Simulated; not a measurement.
Results of a calculation; reference values are marked as such.
Species: Cf15+. Configuration: [Hg] 5f3. Code: a radial shooting solver on a logarithmic mesh with Libxc functionals. Model: non-relativistic Kohn-Sham, LB94 model potential, spin-polarised, spherical densities, point nucleus; open shells are filled with parallel spins first (spin-orbit coupling, left out, can overturn this in heavy ions); relativity is left out, which matters for an element this heavy.

Normalised radial functions P(r) = r R(r), r in bohr:

| r | 5d up | 5d down |
|---|---|---|
| 0.001198 | 0.0000 | 0.0000 |
| 0.001585 | 0.0001 | 0.0001 |
| 0.002114 | 0.0001 | 0.0001 |
| 0.002797 | 0.0003 | 0.0003 |
| 0.003731 | 0.0007 | 0.0007 |
| 0.004936 | 0.0016 | 0.0016 |
| 0.006531 | 0.0036 | 0.0036 |
| 0.008711 | 0.0080 | 0.0080 |
| 0.01153 | 0.0169 | 0.0169 |
| 0.01525 | 0.0347 | 0.0348 |
| 0.02034 | 0.0698 | 0.0700 |
| 0.02691 | 0.1307 | 0.1311 |
| 0.03561 | 0.2282 | 0.2290 |
| 0.0475 | 0.3666 | 0.3679 |
| 0.06284 | 0.5063 | 0.5080 |
| 0.08382 | 0.5661 | 0.5681 |
| 0.1109 | 0.4165 | 0.4178 |
| 0.1467 | -0.0052 | -0.0054 |
| 0.1957 | -0.5596 | -0.5617 |
| 0.259 | -0.7952 | -0.7979 |
| 0.3426 | -0.3742 | -0.3754 |
| 0.457 | 0.5687 | 0.5709 |
| 0.6046 | 1.2822 | 1.2851 |
| 0.8 | 1.2912 | 1.2908 |
| 1.067 | 0.7604 | 0.7572 |
| 1.412 | 0.2662 | 0.2638 |
| 1.883 | 0.0464 | 0.0460 |
| 2.491 | 0.0037 | 0.0036 |
| 3.297 | 0.0001 | 0.0001 |

5d up: eigenvalue -414.75 eV, 2 radial nodes at r = 0.146, 0.387 bohr, <r> = 0.742 bohr, 90 % of the charge inside 1.06 bohr. 5d down: eigenvalue -413.68 eV, 2 radial nodes at r = 0.146, 0.387 bohr, <r> = 0.740 bohr, 90 % of the charge inside 1.06 bohr.

The calculation behind this took 0.31 s of wall time on one thread (processor not recorded).
